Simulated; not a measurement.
Reaction (formal exchange of groups at a B–Si bond): `CB(O)[SiH3]` + `C/C=C\F` → `CB(O)/C=C/F` + `C[SiH3]`

Program: an electronic-structure code. Geometries: PBE0-D4/def2-TZVP. ΔE: electronic, gas phase. CBS: MP2 limit from def2 TZ/QZ plus the TZ coupled-cluster correction, frozen cores. This one scheme is used for every species. Double bonds are as drawn, so ΔE can hold a change between cis and trans. DFT in def2-TZVPP. Each species was taken in one conformer, which may not be the lowest.

```csv
level,ΔE (kJ/mol),difference from CCSD(T)/CBS
r2SCAN-D4,-83.9,-1.7
ωB97X-V,-80.1,2.1
ωB97M-V,-86.6,-4.4
PBE,-72.4,9.8
HF/def2-TZVPP,-90.0,-7.8
SCS-MP2/def2-TZVPP,-87.4,-5.2
CCSD/def2-TZVPP,-83.0,-0.8
SCS-MP2/def2-QZVPP,-87.4,-5.2
HF/CBS(def2),-90.3,-8.1
MP2/CBS(def2),-90.0,-7.8
CCSD(T)/CBS,-82.2,0
```

Largest T1 diagnostic among the species: 0.013.

From PBE to PBE0 (25 % exact exchange), in def2-TZVPP and without D4, ΔE moves by −4.5 kJ/mol.

CCSD(T)/CBS has its own doubt, a few kJ/mol and more with outer-core shells, so smaller differences from it don't rank the levels.

Wall times of runs on species here (8 to 12 atoms): PBE0-D4/def2-TZVPP single point (4 runs), 0.7 to 3.8 s each; CCSD(T)/def2-TZVPP single point (4 runs), 3.9 s to 4.9 min each. They ran on 2 to 4 threads of Arm Neoverse V2 or Intel Xeon Platinum 8259CL (where recorded). Some hosts were shared, and the program was a development build.
